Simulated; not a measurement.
Level of theory: the program with frozen-core CCSD(T)/cc-pVTZ // PBE0-D3(BJ)/def2-TZVP. The geometry is that of the parent before the electron was removed.

Input:
```yaml
crystal:
  periodic: [false, false, false]
  atoms:
    - { symbol: C, position_ang: [-1.482931, 0.079393, 0.040044] }
    - { symbol: C, position_ang: [-0.039094, 0.130599, -0.059418] }
    - { symbol: C, position_ang: [1.163128, 0.164545, -0.143328] }
    - { symbol: S, position_ang: [2.828728, 0.360175, -0.251215] }
    - { symbol: H, position_ang: [-1.894029, -0.666798, -0.644635] }
    - { symbol: H, position_ang: [-1.808746, -0.170854, 1.052939] }
    - { symbol: H, position_ang: [-1.917465, 1.046672, -0.225896] }
    - { symbol: H, position_ang: [3.150406, -0.943732, -0.342185] }
basis:
  gaussian: { orbitals: cc-pVTZ }
correlation:
  method: ccsd_t
total_charge: 1
magnetization:
  spin_polarized: true
  initial_magnetization: 1
```

Output:

```
WARN dft: RAYON_NUM_THREADS=2 ignored (pool sized by the plan → 2); use --threads N
Functional definition: HF
1022 factors; integrals over basis functions are off by at most 1.1e-3 eV
mean field evaluation 1: about -13958.7943 eV, gradient 2.9e1 eV
mean field evaluation 2: about -13958.8030 eV, gradient 2.9e1 eV
mean field evaluation 4: about -13963.7812 eV, gradient 3.5e0 eV
mean field evaluation 8: about -13963.9557 eV, gradient 3.4e-1 eV
mean field evaluation 16: about -13963.9668 eV, gradient 5.0e-6 eV
mean field evaluation 32: about -13962.3866 eV, gradient 7.3e0 eV
mean field evaluation 64: about -13963.0077 eV, gradient 1.6e-1 eV
mean field evaluation 96: about -13962.9311 eV, gradient 1.6e0 eV
mean field evaluation 128: about -13958.2595 eV, gradient 5.3e0 eV
mean field evaluation 160: about -13960.3594 eV, gradient 3.7e-1 eV
mean field -13963.96682895 eV, -513.1663158473 hartree, gradient 1.9e-6 eV, S^2 0.838421; 6 other end points of the search recorded, 0 dependent functions left out
determinant -13963.96682895 eV, -513.1663158473 hartree, with singles and doubles -13981.80888589 eV, -513.8219993459 hartree
determinant -13963.01067211 eV, -513.1311777315 hartree, with singles and doubles -13980.57142048 eV, -513.7765233310 hartree
8 core orbitals not correlated
reference -13963.96682895 eV, -513.1663158473 hartree; 11, 10 occupied and 161, 162 virtual orbitals, 1022 factors
second order -16.48609508 eV of doubles, -0.00000000 eV of singles
cycle   1  -17.60114411 eV  change    -1.3e0 eV  update   2.5e-2
cycle   2  -17.64895378 eV  change   -4.8e-2 eV  update   5.5e-3
cycle   3  -17.64529288 eV  change    3.7e-3 eV  update   3.0e-3
cycle   4  -17.64744073 eV  change   -2.1e-3 eV  update   1.5e-3
cycle   5  -17.64831513 eV  change   -8.7e-4 eV  update   1.1e-3
cycle   6  -17.64856544 eV  change   -2.5e-4 eV  update   5.0e-4
cycle   7  -17.64882897 eV  change   -2.6e-4 eV  update   2.2e-4
cycle   8  -17.64878671 eV  change    4.2e-5 eV  update   1.1e-4
cycle   9  -17.64866661 eV  change    1.2e-4 eV  update   5.1e-5
cycle  10  -17.64863917 eV  change    2.7e-5 eV  update   2.0e-5
cycle  11  -17.64864083 eV  change   -1.7e-6 eV  update   8.2e-6
perturbative correction -0.88695993 eV, -0.0325951761 hartree
Total energy: -13982.50242971 eV, -513.8474866113 hartree
```

Cost: roughly 3 core-minutes.
